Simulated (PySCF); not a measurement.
## [V(NCH)4]2+: bond length varied

[V(NCH)4]2+ holds V(II), d3, at total charge +2. The structure is a model geometry with rigid ligands and bond lengths from ionic radii, not a minimum; coordination tetrahedral, point group Td, metal–donor distances 2.09 Å.

```
13

V     0.000    0.000    0.000
N     1.207    1.207    1.207
C     1.871    1.871    1.871
H     2.494    2.494    2.494
N    -1.207   -1.207    1.207
C    -1.871   -1.871    1.871
H    -2.494   -2.494    2.494
N    -1.207    1.207   -1.207
C    -1.871    1.871   -1.871
H    -2.494    2.494   -2.494
N     1.207   -1.207   -1.207
C     1.871   -1.871   -1.871
H     2.494   -2.494   -2.494
```

Method (PySCF 2.14, density fitting): CASSCF(3,5) with orbitals averaged over all microstates of the shell, strongly contracted NEVPT2 on the averaged canonical orbitals; basis x2c-TZVPall on the metal, x2c-SVPall elsewhere; spin-free X2C; gas phase; spin-orbit coupling by state interaction with the mean-field operator over all roots.

All metal–ligand distances are scaled together.

| bond length | group | ground | next state (NEVPT2) / cm⁻¹ | orbital energies above the lowest (CASSCF fit) / cm⁻¹ | μeff(300 K) / μB |
| --- | --- | --- | --- | --- | --- |
| 1.923 Å | Td | 4T1 | 2E 3888 | 0 0 8033 8033 8033 | 3.77 |
| 2.006 Å | Td | ? | ? | ? | ? |
| 2.090 Å | Td | 4T1 | 4T2 5185 | 0 0 5554 5554 5554 | 3.71 |
| 2.174 Å | Td | 4T1 | 4T2 4250 | 0 0 4593 4593 4593 | 3.69 |
| 2.257 Å | Td | 4T1 | 4T2 3474 | 0 0 3787 3787 3787 | 3.68 |

(1) Fill in the row at 2.006 Å.

At 1.923 Å, 2.006 Å, 2.090 Å, 2.174 Å, 2.257 Å the ground state is orbitally degenerate, so the regular structure would distort there (Jahn–Teller).

The geometry is a model, and the complex may not exist in this form.

## Answers

(1) ground: 4T1; next state (NEVPT2) / cm⁻¹: 2E 5920; orbital energies above the lowest (CASSCF fit) / cm⁻¹: 0 0 6693 6693 6693; μeff(300 K) / μB: 3.73.

Time and hardware: 5 timed runs behind this (inputs of 13 atoms) needed 18 to 27 s of wall time each (median 19 s), on one thread of Arm Neoverse N1. The hosts were shared, so the times are rough.
